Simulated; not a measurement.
`C=C[Si](C)(F)Cl` and `C=C[Si](F)(F)Cl` differ in one atom or group.

PBE0-D4/def2-TZVP geometries, multiplicity 1. Each molecule was computed in one conformer, which needn't be the lowest.

| property | `C=C[Si](C)(F)Cl` |
| --- | --- |
| HOMO energy (PBE0/def2-TZVPP) / eV | -8.43 |
| HOMO–LUMO gap (PBE/def2-TZVPP) / eV | 5.33 |
| size of the dipole moment (PBE/def2-TZVPP) / D | 2.46 |
| size of the dipole moment (B3LYP/def2-TZVPP) / D | 2.55 |
| HOMO–LUMO gap (PBE0/def2-TZVPP) / eV | 7.52 |
| HOMO energy (ωB97M-V/def2-TZVPP) / eV | -10.67 |

Give the same properties after the change, and the shifts. (Best estimate.)

Computed: 
```json
{"property": "HOMO energy (PBE0/def2-TZVPP) / eV", "`C=C[Si](F)(F)Cl`": "-8.78", "shift": "-0.35"}
{"property": "HOMO–LUMO gap (PBE/def2-TZVPP) / eV", "`C=C[Si](F)(F)Cl`": "5.40", "shift": "0.07"}
{"property": "size of the dipole moment (PBE/def2-TZVPP) / D", "`C=C[Si](F)(F)Cl`": "2.31", "shift": "-0.15"}
{"property": "size of the dipole moment (B3LYP/def2-TZVPP) / D", "`C=C[Si](F)(F)Cl`": "2.41", "shift": "-0.14"}
{"property": "HOMO–LUMO gap (PBE0/def2-TZVPP) / eV", "`C=C[Si](F)(F)Cl`": "7.58", "shift": "0.06"}
{"property": "HOMO energy (ωB97M-V/def2-TZVPP) / eV", "`C=C[Si](F)(F)Cl`": "-11.02", "shift": "-0.35"}
```

With PBE0 the HOMO falls by 0.35 eV and the LUMO falls by 0.30 eV, so the gap widens by about 0.05 eV. PBE moves the HOMO by -0.36 eV and ωB97M-V by -0.35 eV. Dipoles are sizes alone; their direction can turn.

B3LYP here is the variant with VWN-RPA as its local correlation; programs differ in this.

Positive LUMOs are unbound, so they and the gaps depend on the basis.

Wall times of runs on species here (9 to 12 atoms): PBE0-D4/def2-TZVPP single point (2 runs), 3.3 to 3.6 s each on 2 to 4 threads, plus one NVIDIA H100 GPU for one of the runs; PBE0-D4/def2-TZVP vibrational analysis, 2.5 min on 4 threads. The processor was AMD EPYC 7R13 (where recorded). Some hosts and some GPUs were shared, and the program was a development build.
